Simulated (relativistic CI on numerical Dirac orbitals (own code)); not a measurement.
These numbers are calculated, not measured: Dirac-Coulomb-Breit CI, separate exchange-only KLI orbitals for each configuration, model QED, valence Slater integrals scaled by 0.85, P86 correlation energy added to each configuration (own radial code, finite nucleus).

CI space (outside the closed core [Xe] 4f14 5d10 6s2): 6p6, 6p5.7s, 6p5.7p, 6p5.6d, 6p5.8s, 6p5.8p, 6p5.7d, 6p5.9s, 6p5.5f, 6p5.9p, 6p5.8d, 6p5.6f, 6p5.5g, 6p5.9d. Double excitations out of closed p, d and f shells are left out; levels of such configurations are missing from the list, as are those of other unlisted configurations, and high levels can miss mixing partners.

Correlation outside the listed configurations is missing or only estimated: errors of thousands of cm⁻¹ between configurations and terms are usual at this charge. Rates and lifetimes follow the computed energies and can be off by large factors. The fine structure of a lone outer electron comes out too small, for d and f at times inverted, and misplaced configurations move strength between like terms. 9 of the 10 excited levels that our extract of the measured tables holds in this range could be paired (the sources list more); they are missed by 535 cm⁻¹ on average and 1162 at most, and levels without a partner can miss by more.

Outline of the computed level scheme of Rn I. Lowest level of each configuration: 6p6 1S_0 at 0.0000 eV; 6p5.7s 3P°_2 at 6.8814 eV; 6p5.7p 3S_1 at 8.2152 eV; 6p5.6d 3P°_0 at 8.5634 eV; 6p5.8s 3P°_2 at 9.1475 eV; 6p5.8p 3S_1 at 9.5700 eV; 6p5.7d 3P°_0 at 9.6231 eV; 6p5.5f 3D_1 at 9.8182 eV; 6p5.9s 3P°_2 at 9.8937 eV.

Some strong electric-dipole decays among the lowest 43 levels: 6p5.7d 1P°_1 → 6p6 1S_0 (3.5e+08 s⁻¹); 6p5.6d 1P°_1 → 6p6 1S_0 (3.3e+08 s⁻¹); 6p5.8s 1P°_1 → 6p6 1S_0 (3.0e+08 s⁻¹); 6p5.7s 1P°_1 → 6p6 1S_0 (2.9e+08 s⁻¹); 6p5.6d 3P°_1 → 6p6 1S_0 (7.5e+07 s⁻¹); 6p5.7p 3D_3 → 6p5.7s 3P°_2 (4.6e+07 s⁻¹); 6p5.7d 3P°_1 → 6p6 1S_0 (4.4e+07 s⁻¹); 6p5.9s 1P°_1 → 6p6 1S_0 (4.1e+07 s⁻¹).

Rates of lines that live on the mixing of spin multiplicities can be off by large factors.

LS names give the leading component of a level, which can be under half, so a name can repeat, a term be missing and a line seem to break the LS rules.

Timing: the run behind this took 1.9 s of wall time on one thread of Intel Xeon 6975P-C (Granite Rapids). The host was shared with other jobs.
